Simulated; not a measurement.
PBE against B3LYP (VWN5) for H6NSi2 (SMILES [SiH2]N[SiH3]), multiplicity 2. Each level is taken at its own relaxed geometries (where no basis is named, def2-TZVP; DFT functionals carry a dispersion term only where D3 is named).

The structure compared is the lowest at B3LYP (VWN5) among those that both levels reach and that pass the checks made (modes over 15 cm⁻¹, clear bonding, no singlet with degenerate open orbitals and, where defined, T1 under 0.022 for singlets or 0.03 for open shells and <S²> within 0.1 of the pure value). Its geometry at B3LYP (VWN5):

```xyz
9

Si    -1.7887    -0.0213     0.3065
N     -0.2196     0.5924    -0.1185
Si     1.3471    -0.1210     0.1183
H     -2.7852     0.5228    -0.6621
H     -1.7358    -1.5067     0.2179
H     -0.2184     1.5530    -0.4393
H      2.0874    -0.2245    -1.1637
H      2.1796     0.6782     1.0517
H      1.1337    -1.4729     0.6793
```
Charge 0, spin multiplicity 2.

```
quantity                                 PBE  B3LYP (VWN5)  PBE − B3LYP (VWN5)
-------------------------------------  -----  ------------  ------------------
mean N–H bond (Å)                      1.020         1.013              +0.007
mean N–Si bond (Å)                     1.747         1.738              +0.009
mean Si–H bond (Å)                     1.499         1.486              +0.013
highest mode (cm⁻¹)                     3481          3547                 -66
harmonic zero-point energy (kcal/mol)  34.32         35.45               -1.14
```

The ab initio and DFT runs are unrestricted. Only some starts were tried; other isomers or loose complexes may lie lower. Modes are matched by rank, not by symmetry. 

B3LYP (VWN5) is itself an approximate functional, so these are differences between two approximations. Differences are taken before rounding.
Like structures have the same bonds, angles within 12° and torsions within 30°; open shells and d-metal species must also agree within 0.045 Å and 12 % in the top mode, and such a diatomic may not be both longer by over 0.015 Å and stiffer by over 3 % at one level, to screen out the grossest mismatches of electronic state.
Bonds are judged by distance (1.2 times the sum of covalent radii, 1.32 for bridging hydrogen, 1.5 where pieces are held stiffly; atoms across a flat four-ring of two O, N, S or halogen bridges, and doubly bridged s-block atoms, are not joined).
